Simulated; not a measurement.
The numbers below are computed, except where a source is named.
Cf0.5+, 97.5 electrons, occupied as [Hg] 5f(up 5, down 5) 7s2 6p(up 3, down 2.5) (fractional occupations, a model configuration). Level of theory: scalar-relativistic Kohn-Sham, r2SCAN, spin-polarised, spherical densities, finite nucleus; meta-GGA in the generalised Kohn-Sham scheme; Fermi nuclear charge, rms radius 5.84 fm (estimated from 0.836 A^(1/3) + 0.57 fm) (a radial shooting solver on a logarithmic mesh with Libxc functionals).

Normalised radial functions P(r) = r R(r), r in bohr:

```
   r/bohr * 6p up, o 7s down (the largest magnitude, 0.838, reaches the edge; | marks zero, & curves that meet)
0.0008282                             *o
 0.001338                             *o
 0.002146                             *o
 0.003468                             |&
 0.005604                             |&
 0.009057                             |o*
  0.01452                             o   *
  0.02347                           o |    *
  0.03792                           o |   *
  0.06129                           * |o
  0.09825                     *       |  o
   0.1588                            o|*
   0.2566                          o  |         *
   0.4147                     *       |    o
   0.6648                  *          o
    1.074                    o        |                     *
    1.736                             |   o                      *
    2.806                             |         *        o
    4.499                             |*             o
     7.27                             *   o
    11.75                             &
```

6p up: eigenvalue -30.203 eV, 4 radial nodes at r = 0.0546, 0.155, 0.353, 0.789 bohr, <r> = 1.64 bohr, 90 % of the charge inside 2.38 bohr. 7s down: eigenvalue -7.259 eV, 6 radial nodes at r = 0.0137, 0.0570, 0.147, 0.320, 0.672, 1.56 bohr, <r> = 3.67 bohr, 90 % of the charge inside 5.34 bohr.

Timing: the run behind this took 0.36 s on one thread (processor not recorded).
